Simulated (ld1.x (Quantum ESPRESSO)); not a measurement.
# uranium, TM: configuration errors across variants

U, norm-conserving Troullier–Martins (Kleinman–Bylander form), made with ld1.x (Quantum ESPRESSO) 7.5 (PBE, scalar-relativistic). Core [Rn], reference 5f3 6d1 7s1.75 7p0.25. Waves: 7s (bound): rc 3.25 bohr; 7p (bound): rc 4.15 bohr; 5f (bound): rc 1.15 bohr; 6d (bound): rc 3.70 bohr. Local part: the d channel. Core correction: a·sin(br)/r model core inside 0.60 bohr.

All-electron excitation energies from the reference (eV): (1) 5f3 6d1 7s2 7p0 -0.777; (2) 5f3 6d1 7s1 7p0 5.929; (3) 5f3 6d1 7s0 7p0 17.977; (4) 5f4 6d1 7s0 7p0 7.195; (5) 5f2 6d0 7s0 7p0 68.795; (6) 5f3 6d1 7s1 7p1 2.410; (7) 5f3 6d0 7s2 7p1 0.817.

4 further variants failed, have other tests or too few solved ones, and are left out.

A true bound ghost makes a file unfit for plane-wave use even where its test errors are small: the radial tests pick states by their node count and pass the ghost by. Where a test does run into it, the solver fails or the error is huge.

Errors AE − PS in meV (a dash: test not solved or not reliable):

| change | (1) | (2) | (3) | (4) | (5) | (6) | (7) | bound ghosts |
| --- | --- | --- | --- | --- | --- | --- | --- | --- |
| base | -0.3 | -11 | -59 | -583 | -1783 | -4.3 | -19 | s |
| wave 5f (bound): rc 1.15 bohr becomes 5f (bound): rc 1.08 bohr | -0.3 | -11 | -59 | -584 | -1783 | -4.3 | -19 | s |
| wave 5f (bound): rc 1.15 bohr becomes 5f (bound): rc 1.32 bohr | -0.3 | -11 | -59 | -580 | -1783 | -4.3 | -19 | s |
| wave 5f (bound): rc 1.15 bohr becomes 5f (bound): rc 1.42 bohr | -0.3 | -11 | -59 | -579 | -1780 | -4.3 | -19 | s |
| wave 5f (bound): rc 1.15 bohr becomes 5f (bound): rc 1.52 bohr | -0.3 | -11 | -59 | – | -1776 | -4.3 | – | s |
| wave 5f (bound): rc 1.15 bohr becomes 5f (bound): rc 1.62 bohr | -0.3 | -11 | -59 | -573 | -1771 | -4.3 | -19 | s |

Problem. Give the same row for: wave 5f (bound): rc 1.15 bohr becomes 5f (bound): rc 0.94 bohr.

Solution. -0.3, -11, -59, –, –, -4.3, -19; bound ghosts: s. Not counted: 5f2 6d0 7s0 7p0 (solver errors, printed error -1.8 eV).

Run times: 7 timed runs behind this took 1.9 to 2 s of wall time each (median 1.9 s), on one thread (processor not recorded).
